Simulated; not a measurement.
Consider the ligand exchange at the Si–N bond: `N[SiH]1N=C1F` + H–F → `FC1=N[SiH]1F` + NH₃.

Computed with an electronic-structure code on PBE0-D4/def2-TZVP structures; ΔE is electronic, products minus reactants. CBS: MP2 limit from def2 TZ/QZ plus the TZ coupled-cluster correction, frozen cores. This one scheme is used for every species. Functionals use def2-TZVPP. B3LYP here is the variant with VWN-RPA as its local correlation; programs differ in this. HSE06 is defined as in plane-wave codes. Each species was taken in one conformer, which may not be the lowest.

```tsv
level	ΔE (kJ/mol)	difference from CCSD(T)/CBS
LDA (SPW92)	-54.8	3.7
PBE-D4	-59.5	-1.0
revPBE-D4	-57.2	1.3
BLYP-D4	-64.6	-6.1
r2SCAN-D4	-65.2	-6.7
B97M-V	-71.7	-13.2
PBE0-D4	-57.4	1.1
B3LYP-D4	-63.1	-4.6
r2SCAN0-D4	-61.9	-3.4
HSE06-D4	-57.3	1.2
BHLYP-D4	-63.4	-4.9
CAM-B3LYP-D4	-64.1	-5.6
ωB97X-V	-63.0	-4.5
ωB97M-V	-62.6	-4.1
B2PLYP	-65.3	-6.8
PBE-QIDH	-58.2	0.3
PBE	-62.5	-4.0
r2SCAN	-66.1	-7.6
PBE0	-60.1	-1.6
B3LYP	-68.0	-9.5
r2SCANh	-64.7	-6.2
r2SCAN0	-62.9	-4.4
HSE06	-59.8	-1.3
BHLYP	-67.3	-8.8
CAM-B3LYP	-66.8	-8.3
LC-ωPBE	-59.7	-1.2
RPA@PBE/def2-TZVPP	-64.0	-5.5
HF/def2-SVP	-60.9	-2.4
MP2/def2-SVP	-58.7	-0.2
CCSD/def2-SVP	-61.0	-2.5
HF/def2-TZVPP	-70.5	-12.0
MP2/def2-TZVPP	-57.8	0.7
SCS-MP2/def2-TZVPP	-61.9	-3.4
CCSD/def2-TZVPP	-62.1	-3.6
CCSD(T)/def2-TZVPP	-60.9	-2.4
HF/def2-QZVPP	-71.4	-12.9
SCS-MP2/def2-QZVPP	-60.7	-2.2
HF/CBS(def2)	-71.6	-13.1
MP2/CBS(def2)	-55.4	3.1
CCSD/CBS(def2)	-59.7	-1.2
CCSD(T)/CBS	-58.5	0
```

Largest T1 diagnostic among the species: 0.014.

From r2SCAN to r2SCAN0 (25 % exact exchange), in def2-TZVPP and without D4, ΔE moves by +3.2 kJ/mol. The D4 term adds +4.9 kJ/mol with B3LYP and +2.7 kJ/mol with PBE0; it sums over pairs of atoms, weighted by their polarisabilities, and B3LYP, whose exchange is more repulsive, gets the larger term. Leaving LDA and LC-ωPBE aside and taking each functional with its dispersion term where it has one, the values spread over 14.5 kJ/mol, from B97M-V to revPBE-D4. LDA lies +7.8 kJ/mol from PBE without D4.

CCSD(T)/CBS has its own doubt, a few kJ/mol and more with outer-core shells, so smaller differences from it don't rank the levels.

Wall-clock times of runs on species here (2 to 8 atoms): BLYP-D4/def2-TZVPP single point (4 runs), 0.15 to 1.6 s each; CAM-B3LYP-D4/def2-TZVPP single point (4 runs), 0.2 to 2.3 s each; LC-wPBE/def2-TZVPP single point (3 runs), 0.75 to 1.9 s each; B97M-V/def2-TZVPP single point (4 runs), 0.45 to 6.5 s each; CCSD(T)/def2-QZVPP single point (2 runs), 0.75 to 10 s each; PBE0-D4/def2-TZVP vibrational analysis (4 runs), 1.2 to 70 s each. They ran on 2 threads of various AMD EPYC, Arm Neoverse and Intel Xeon processors (where recorded). Some hosts were shared, so the times are rough. The program was a development build.
